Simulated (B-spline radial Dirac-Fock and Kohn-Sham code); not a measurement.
## Electron momentum distribution of Pa¹⁴⁺: Compton profiles

System: Pa¹⁴⁺ in the configuration [Xe] 4f14 5d9.

Calculated with an atomic code on a B-spline grid, using the impulse approximation on Dirac-Fock orbitals of the configuration average with a finite nucleus. pz is in atomic units of momentum; subshell profiles are per electron, for a selection of subshells; open shells are spread over both j values by their weights.

```tsv
pz	J total	J 1s1/2	J 3d3/2	J 4d5/2	J 5d5/2
1.6	4.959	0.00755	0.0247	0.0616	0.135
1.8	4.806	0.00755	0.0247	0.0616	0.131
2	4.634	0.00755	0.0247	0.0615	0.125
2.5	4.146	0.00755	0.0247	0.0612	0.105
3	3.644	0.00754	0.0247	0.0605	0.0782
4	2.850	0.00752	0.0247	0.0573	0.0326
5	2.382	0.00751	0.0246	0.0510	0.0116
7	1.771	0.00746	0.0243	0.0326	0.00649
10	1.068	0.00735	0.0229	0.0105	0.00359
15	0.5269	0.00710	0.0173	0.00248	0.000532
20	0.3018	0.00677	0.0107	0.00228	0.000440
30	0.1214	0.00595	0.00301	0.000852	0.000184
40	0.05822	0.00503	0.000774	0.000215	4.73e-05
60	0.01910	0.00332	6.59e-05	1.58e-05	3.47e-06
100	0.004479	0.00129	1.68e-06	< 1e-6	< 1e-6
```

Question: What is the peak value J(0), and which subshell contributes most to it?

Answer: J(0) = 5.473. The 5d5/2 subshell gives the largest part, 14 %.

Mean momentum ⟨p⟩ by subshell (a.u.): 1s1/2 109, 2s1/2 38.8, 2p1/2 50.3, 2p3/2 40.8, 3s1/2 19.3, 3p1/2 22.9, 3p3/2 20.0, 3d3/2 24.1, 3d5/2 23.2, 4s1/2 10.3, 4p1/2 11.6, 4p3/2 10.4, 4d3/2 11.7, 4d5/2 11.3, 4f5/2 12.3, 4f7/2 12.1, 5s1/2 5.13, 5p1/2 5.55, 5p3/2 5.06, 5d3/2 5.28, 5d5/2 5.13.
